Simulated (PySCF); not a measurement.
C3H3 (SMILES C1=C[CH-]1), charge -1, singlet, geometry from GFN2-xTB (in this run its highest filled SCF level lies above zero, so its values depend strongly on the basis, on diffuse functions most of all). Base run: DF-CAMB3LYP/6-311++G** in PySCF.

PySCF was given this input:
```python
from pyscf import gto, scf, dft
import numpy

mol = gto.Mole()
mol.atom = '''
    C     0.127599    0.002351    0.979809
    C     0.049146   -0.650135   -0.428757
    C     0.030200    0.650860   -0.429411
    H    -1.005144   -0.013916    1.436906
    H    -0.096327   -1.508647   -1.082620
    H    -0.140201    1.504114   -1.084134
'''
mol.basis = '6-311++g**'
mol.charge = -1
mol.spin = 0
mol.verbose = 4
mol.build()
print('smallest overlap eigenvalue', numpy.linalg.eigvalsh(mol.intor('int1e_ovlp'))[0])

mf = dft.RKS(mol)
mf.xc = 'camb3lyp'
mf = mf.density_fit(auxbasis='def2-universal-jkfit')
mf.kernel()
```

Each row names what was changed in the base input (with any setting that the change needs). In the remove_linear_dep_ rows, `lindep`, which decides whether the removal is applied at all, was set to the same value as `threshold`, as in `scf.addons.remove_linear_dep_(mf, threshold=1e-4, lindep=1e-4)`.

| change | ΔE vs base (µEh) | basis functions | orbitals kept | SCF cycles | outcome |
|---|---|---|---|---|---|
| base | 0.0 | 87 | 87 | 13 | converged |
| remove_linear_dep_ threshold = 1e-3 | - | 87 | - | 50 | not converged |
| remove_linear_dep_ threshold = 1e-6 | 0.0 | 87 | 87 | 13 | converged |
| remove_linear_dep_ threshold = 1e-2 | - | 87 | - | 50 | not converged |
| remove_linear_dep_ threshold = 1e-8 | 0.0 | 87 | 87 | 13 | converged |
| remove_linear_dep_ threshold = 1e-5 | 0.0 | 87 | 87 | 13 | converged |
| cart = on | -1516 | 90 | 90 | 13 | converged |
| uncontracted = on (with mol.basis = 'unc-6-311++g**') | -4509 | 132 | 132 | 13 | converged |
| remove_linear_dep_ threshold = 1e-4 | 15.2 | 87 | 86 | 21 | converged |
